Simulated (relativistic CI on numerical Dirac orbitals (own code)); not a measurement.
Level scheme of Cn⁷¹⁺

Computed by Dirac-Coulomb-Breit CI, KLI orbitals optimised for each configuration, model QED, unscaled Slater integrals (own radial code, finite nucleus).

Configuration list (outside the closed core [Ar] 3d10): 4s²4p⁶4d⁵, 4s²4p⁶4d⁴4f, 4s²4p⁵4d⁶, 4s4p⁶4d⁵4f, 4p⁶4d⁷, 4p⁵4d⁸, 4s²4p⁶4d³5s², 4s²4p⁶4d²4f5s², 4s4p⁶4d³4f5s². Double excitations out of closed p, d and f shells are left out; levels of such configurations are missing from the list, as are those of other unlisted configurations, and high levels can miss mixing partners.

The lowest level is 4s²4p⁶4d⁵ ²D5/2, with 29 % of that term; Hund's rules for 4s²4p⁶4d⁵ give ⁶S with J = 5/2, of which the calculation keeps J, while another term leads.

```tsv
No.	Configuration	Term	J	E (eV)	%	Landé g	Lifetime (s)
1	4s²4p⁶4d⁵	²D	5/2	0.000	29	1.211	
2	4s²4p⁶4d⁵	⁶S	5/2	146.425	27	1.306	2.20e-08
3	4s²4p⁶4d⁵	⁴G	7/2	154.567	28	1.167	5.15e-08
4	4s²4p⁶4d⁵	²H	11/2	155.841	48	1.083	
5	4s²4p⁶4d⁵	⁴D	3/2	156.119	36	1.095	2.57e-08
6	4s²4p⁶4d⁵	²G	9/2	160.087	39	1.122	2.03e-05
7	4s²4p⁶4d⁵	²D	5/2	163.294	43	1.114	2.01e-06
8	4s²4p⁶4d⁵	²F	7/2	166.046	40	1.048	1.27e-06
9	4s²4p⁶4d⁵	²S	1/2	167.415	38	1.670	6.31e-06
10	4s²4p⁶4d⁵	²D	3/2	180.639	68	0.813	5.23e-07
11	4s²4p⁶4d⁵	⁶S	5/2	299.906	41	1.344	1.24e-08
12	4s²4p⁶4d⁵	⁴D	7/2	306.927	52	1.204	2.08e-08
13	4s²4p⁶4d⁵	⁴G	11/2	307.407	52	1.091	3.12e-08
14	4s²4p⁶4d⁵	⁴G	9/2	308.783	66	1.139	3.11e-08
15	4s²4p⁶4d⁵	²I	13/2	311.500	100	1.064	1.62e-07
16	4s²4p⁶4d⁵	⁴D	1/2	312.428	80	0.393	1.66e-08
17	4s²4p⁶4d⁵	⁴P	3/2	313.614	54	1.150	1.38e-08
18	4s²4p⁶4d⁵	²F	5/2	314.192	42	1.018	2.33e-08
19	4s²4p⁶4d⁵	²H	9/2	318.319	53	1.096	2.25e-08
20	4s²4p⁶4d⁵	²G	7/2	320.139	61	0.979	6.68e-08
21	4s²4p⁶4d⁵	⁴F	5/2	321.329	66	1.049	1.97e-08
22	4s²4p⁶4d⁵	²D	3/2	321.411	81	0.864	5.17e-08
23	4s²4p⁶4d⁵	⁴P	1/2	326.289	52	1.727	2.97e-08
24	4s²4p⁶4d⁵	²G	7/2	326.594	50	1.022	4.33e-08
25	4s²4p⁶4d⁵	²G	9/2	333.006	82	1.100	8.03e-08
26	4s²4p⁶4d⁵	²P	3/2	343.674	74	1.173	7.72e-08
27	4s²4p⁶4d⁵	²D	5/2	347.413	84	1.171	5.46e-08
28	4s²4p⁶4d⁴4f	⁴G°	5/2	362.518	29	0.835	5.53e-11
29	4s²4p⁶4d⁴4f	²F°	7/2	422.744	18	1.143	2.59e-12
30	4s²4p⁶4d⁵	⁴P	5/2	462.241	32	1.269	9.18e-09
31	4s²4p⁵4d⁶	⁴G°	11/2	468.046	44	1.244	2.40e-11
32	4s²4p⁶4d⁵	²F	7/2	469.648	28	1.173	1.31e-08
33	4s²4p⁶4d⁵	²H	11/2	470.949	52	1.073	1.76e-08
34	4s²4p⁶4d⁵	⁴D	3/2	471.460	34	1.040	1.05e-08
35	4s²4p⁵4d⁶	²D°	5/2	473.610	32	1.223	2.13e-11
36	4s²4p⁶4d⁵	²G	9/2	475.618	46	1.115	1.83e-08
37	4s²4p⁵4d⁶	⁴F°	9/2	476.710	38	1.226	2.13e-11
38	4s²4p⁵4d⁶	⁴D°	7/2	477.747	32	1.236	2.29e-12
39	4s²4p⁶4d⁵	²D	5/2	479.122	52	1.108	1.74e-08
40	4s²4p⁶4d⁵	²G	7/2	481.494	45	1.029	1.81e-08
41	4s²4p⁵4d⁶	²P°	1/2	484.064	43	1.092	2.12e-11
42	4s²4p⁶4d⁵	²S	1/2	485.086	40	1.496	1.80e-08
43	4s²4p⁵4d⁶	²D°	5/2	491.401	18	1.161	1.18e-12
44	4s²4p⁵4d⁶	⁴D°	7/2	491.931	29	1.200	2.68e-12
45	4s²4p⁵4d⁶	²P°	3/2	494.817	19	1.329	1.19e-12
46	4s²4p⁶4d⁵	²D	3/2	497.771	72	0.837	1.61e-08
47	4s²4p⁵4d⁶	²P°	3/2	500.583	37	1.311	2.00e-11
48	4s²4p⁶4d⁴4f	⁶H°	5/2	510.175	23	0.905	1.21e-11
49	4s²4p⁶4d⁴4f	⁴G°	7/2	511.821	26	0.939	5.77e-11
50	4s²4p⁶4d⁴4f	⁴F°	3/2	512.602	39	0.601	6.67e-11
51	4s²4p⁶4d⁴4f	²I°	11/2	513.322	29	0.944	5.49e-11
52	4s²4p⁶4d⁴4f	⁴I°	9/2	516.244	26	0.922	4.81e-11
53	4s²4p⁶4d⁴4f	²G°	7/2	519.807	25	0.993	3.51e-11
54	4s²4p⁶4d⁴4f	²F°	5/2	520.329	29	0.968	1.19e-10
55	4s²4p⁶4d⁴4f	²K°	13/2	520.368	30	0.973	1.27e-09
56	4s²4p⁶4d⁴4f	²H°	9/2	521.019	29	1.020	6.37e-11
57	4s²4p⁶4d⁴4f	²D°	3/2	524.444	25	1.063	2.17e-11
58	4s²4p⁶4d⁴4f	⁴P°	1/2	526.107	29	1.565	3.04e-10
59	4s²4p⁶4d⁴4f	²G°	7/2	528.272	25	0.944	3.23e-11
60	4s²4p⁶4d⁴4f	²H°	9/2	532.231	25	1.021	2.54e-10
61	4s²4p⁶4d⁴4f	⁴G°	5/2	534.846	28	0.908	3.32e-11
62	4s²4p⁶4d⁴4f	²I°	11/2	535.560	26	1.005	1.23e-09
63	4s²4p⁶4d⁴4f	⁴F°	3/2	536.792	33	0.787	4.25e-10
64	4s²4p⁶4d⁴4f	⁴D°	1/2	538.219	46	0.244	3.51e-11
65	4s²4p⁶4d⁴4f	⁴F°	9/2	561.860	24	1.239	5.51e-11
66	4s²4p⁶4d⁴4f	²D°	5/2	568.174	19	1.253	4.29e-12
67	4s²4p⁶4d⁴4f	⁴D°	7/2	569.148	22	1.121	2.33e-12
68	4s²4p⁶4d⁴4f	²K°	15/2	571.636	31	1.090	4.52e-08
69	4s²4p⁶4d⁴4f	²F°	7/2	573.090	21	1.186	8.99e-14
70	4s²4p⁶4d⁴4f	²H°	11/2	573.129	29	1.066	6.08e-12
```

Energies count from the lowest computed level; ° marks odd parity; lifetimes are radiative, by E1, M1, E2, M2, E3 decay to levels of this space only; some are left blank where a channel outside the calculation adds to the decay or the decay crosses a small, uncertain gap.

The mean weight of the leading LS term, summed over parents, in these 70 levels is 41 %, and that of the leading jj configuration (from the same eigenvectors) 97 %, so jj coupling describes them better and the LS labels are nominal.

At this charge energies of transitions that change n are usually good to better than 1 %, and those within a shell (Δn = 0) to a few per cent.

LS names give the leading component of a level, which can be under half, so a name can repeat, a term be missing and a line seem to break the LS rules.

Run time: the calculation behind this needed 0.87 s of wall time on one thread of Intel Xeon 6975P-C (Granite Rapids). The host was shared, so the time is rough.
